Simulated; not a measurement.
Geometry optimisation, RKS PBE0/def2-SVP.

Input:

```yaml
crystal:
  periodic: [false, false, false]
  atoms:
    - { symbol: C, position_ang: [2.07426, -0.72818, -1.56608] }
    - { symbol: C, position_ang: [1.38373, -0.75104, -0.53385] }
    - { symbol: "N", position_ang: [0.66299, -0.06573, 0.27234] }
    - { symbol: Si, position_ang: [-1.13441, 0.26294, 0.14459] }
    - { symbol: H, position_ang: [1.173, 0.34209, 1.06114] }
    - { symbol: H, position_ang: [-1.60343, -0.49022, -1.00677] }
    - { symbol: H, position_ang: [-1.39091, -0.29538, 1.49203] }
    - { symbol: H, position_ang: [-1.16524, 1.72552, 0.13659] }
total_charge: 1
basis:
  gaussian: { orbitals: def2-SVP }
hamiltonian:
  xc: pbe0
relax:
  f_tol: 0.02
  max_steps: 40
scf:
  lower_state_search: "off"
```

Launched with:

```bash
$ dft run input.yaml --threads 1 --pin off --max-ram 2048MiB --backend cpu --events-out ev --progress --plain --runs-dir out
```

Where does it end, and by what steps?

The forces met the threshold. Limits of this set-up: the dipole of an ion depends on the origin. After 9 steps the energy has fallen by 0.511 eV; C1 moved furthest, 0.40 Å.

```tsv
step	energy less start (eV)	largest force component (eV/Å)	accepted
0	0.0000	5.387	yes
1	-0.3335	1.080	yes
2	-0.4238	1.289	yes
3	-0.4081	0.846	no
4	-0.5005	0.330	yes
5	-0.5064	0.312	yes
6	-0.5100	0.023	yes
7	-0.5105	0.067	yes
8	-0.5105	0.090	yes
9	-0.5109	0.006	yes
```

```xyz
8
Properties=species:S:1:pos:R:3
C 2.127 -1.120 -1.595
C 1.430 -0.514 -0.630
N 0.729 0.046 0.250
Si -1.173 0.260 0.218
H 1.246 0.425 1.066
H -1.532 -0.401 -1.053
H -1.546 -0.433 1.474
H -1.281 1.738 0.270
```

Run time: 20 s on 1 CPU thread of a shared host.
